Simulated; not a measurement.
The numbers below are computed, except where a source is named.
Polarisability of the astatine ion At5+, [Hg], at imaginary frequency. Code: a radial shooting solver on a logarithmic mesh with Libxc functionals. Model: scalar-relativistic Kohn-Sham, LDA (Slater exchange, VWN5 correlation), spin-polarised, spherical densities, finite nucleus; Fermi nuclear charge, rms radius 5.5391 fm. Response by self-consistent Sternheimer equations with the Hartree and adiabatic LDA kernel, the relativistic mass of each level held fixed and spin-orbit coupling left out.

| w (hartree) | alpha1(iw) (bohr^3) | alpha2(iw) (bohr^5) |
|---|---|---|
| 0.00266 | 5.629 | 10.79 |
| 0.0143 | 5.628 | 10.79 |
| 0.0360 | 5.620 | 10.79 |
| 0.0697 | 5.594 | 10.77 |
| 0.118 | 5.528 | 10.72 |
| 0.186 | 5.388 | 10.62 |
| 0.280 | 5.122 | 10.41 |
| 0.413 | 4.672 | 9.992 |
| 0.605 | 4.020 | 9.232 |
| 0.892 | 3.229 | 7.963 |
| 1.35 | 2.409 | 6.147 |
| 2.12 | 1.627 | 4.068 |
| 3.59 | 0.9139 | 2.206 |
| 6.94 | 0.3716 | 0.8655 |
| 17.5 | 0.09321 | 0.1778 |

Static values: alpha1 = 5.630 bohr^3 (0.8342 angstrom^3; uncoupled 10.35), alpha2 = 10.79 bohr^5, alpha3 = 50.76 bohr^7. C6 = 28.10, C8 = 315.1, triple-dipole C9 = 105.5 atomic units. One-pole (London) frequency 4 C6 / (3 alpha1^2) = 1.182 hartree, against 2.553 for minus the highest occupied eigenvalue.

Run time: the calculation behind this took 3.1 s of wall time on one thread (processor not recorded).
